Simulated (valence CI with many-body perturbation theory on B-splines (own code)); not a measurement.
Missing levels of Og²⁺

Level of theory: configuration interaction combined with many-body perturbation theory (CI+MBPT): six valence electrons over a frozen Dirac-Fock core [Rn] 5f14 6d10, a basis of 9 s, 9 p, 8 d, 6 f, 3 g, 1 h functions for each j, with the one-electron correlation potential Σ1, the two-electron term Σ2, the three-electron term Σ3, Breit, model QED; selected CI, second order for the rest, scaled by the run's own slope (own B-spline code, finite nucleus).

No measured levels were compared; by estimate levels hold to about 250 cm⁻¹ or 0.2 % of their energy and the worst to 1 %, as in measured heavy ions of charge 2 to 7. Among the levels kept, up to 490 cm⁻¹ of a level comes from second order outside the variational space, and about a tenth of that is noise between levels of different J, which matters for small intervals. The start configuration was taken from a lighter ion of the sequence.

```csv
Level,E (eV)
(7s^2 7p1/2^2 7p3/2^2) J=2,0.000
(7s^2 7p1/2^2 7p3/2^2) J=0,1.227
(7s^2 7p1/2^2 7p3/2 8s) J=2,?
(7s^2 7p1/2^2 7p3/2 8s) J=1,8.765
(7s^2 7p1/2^2 7p3/2 7d3/2) J=2,?
(7s^2 7p1/2^2 7p3/2 7d3/2) J=3,10.902
(7s^2 7p1/2^2 7p3/2 7d3/2) J=0,11.043
(7s^2 7p1/2 7p3/2^3) J=1,?
(7s^2 7p1/2^2 7p3/2 7d3/2) J=1,?
(7s^2 7p1/2^2 7p3/2 7d5/2) J=4,11.158
(7s^2 7p1/2 7p3/2^3) J=2,11.521
(7s^2 7p1/2^2 7p3/2 7d5/2) J=2,11.537
(7s^2 7p1/2^2 7p3/2 8p1/2) J=1,11.667
(7s^2 7p1/2^2 7p3/2 8p1/2) J=2,11.745
(7s^2 7p1/2^2 7p3/2 7d5/2) J=3,12.199
(7s^2 7p1/2^2 7p3/2 7d5/2) J=1,12.561
(7s^2 7p1/2^2 7p3/2 8p3/2) J=3,13.740
(7s^2 7p1/2^2 7p3/2 8p3/2) J=1,?
(7s^2 7p1/2^2 7p3/2 8p3/2) J=2,?
(6f5/2 7s^2 7p1/2^2 7p3/2) J=3,14.277
```

Levels are named by their leading jj configuration (3d3/2^4 stands for four electrons in 3d with j = 3/2), which in mixed levels can hold well under half, so a name can repeat and another be missing.

**Question.** The levels stand in rising order. What does the calculation give for the missing energies?

**Answer.** (7s^2 7p1/2^2 7p3/2 8s) J=2 8.406; (7s^2 7p1/2^2 7p3/2 7d3/2) J=2 10.628; (7s^2 7p1/2 7p3/2^3) J=1 11.045; (7s^2 7p1/2^2 7p3/2 7d3/2) J=1 11.058; (7s^2 7p1/2^2 7p3/2 8p3/2) J=1 13.773; (7s^2 7p1/2^2 7p3/2 8p3/2) J=2 13.974.

The run behind this took 21 min of wall time on one thread of Intel Xeon at 2.3 GHz. The host was shared with other jobs.
